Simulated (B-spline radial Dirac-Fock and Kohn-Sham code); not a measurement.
# Bk: L3-M23M23 lines in intermediate coupling

System: the free berkelium atom in the configuration [Rn] 5f9 7s2.

Input of the calculation (task.json; shells as n, l, electrons):

```json
{"items": [{
  "Z": 97,
  "q": 0,
  "cfg": [[1, 0, 2], [2, 0, 2], [2, 1, 6], [3, 0, 2], [3, 1, 6], [3, 2, 10], [4, 0, 2], [4, 1, 6], [4, 2, 10], [4, 3, 14], [5, 0, 2], [5, 1, 6], [5, 2, 10], [5, 3, 9], [6, 0, 2], [6, 1, 6], [7, 0, 2]],
  "A": 247,
  "rrms": 5.8153,
  "do": ["binding", "quiet", "double"]
}]}
```

Launch: `python xray_run.py task.json out`

Method: Dirac-Fock ΔSCF + Breit + QED. Computed with a radial B-spline solver. The two-hole levels come from diagonalising the Coulomb interaction among the jj configurations; intensities are independent-particle Coulomb rates. Kinetic energies are from the vacuum level. Electron correlation is not included. Open outer shells are spectators and are not coupled to the holes.

```csv
kinetic energy (eV),J,leading jj holes (weight),leading LS term (weight),intensity (%)
7024.3,0,M2M2 (1.00),³P0 (0.66),0.0
8201.9,2,M2M3 (1.00),¹D2 (0.67),33.5
8215.0,1,M2M3 (1.00),³P1 (1.00),14.7
9352.1,0,M3M3 (1.00),¹S0 (0.66),12.3
9378.3,2,M3M3 (1.00),³P2 (0.67),39.5
```

The strongest line, by its leading LS label ³P2, lies at 9378.3 eV. The mean weight of the leading component is 1.00 in jj and 0.73 in LS coupling, so jj labels describe these levels better.
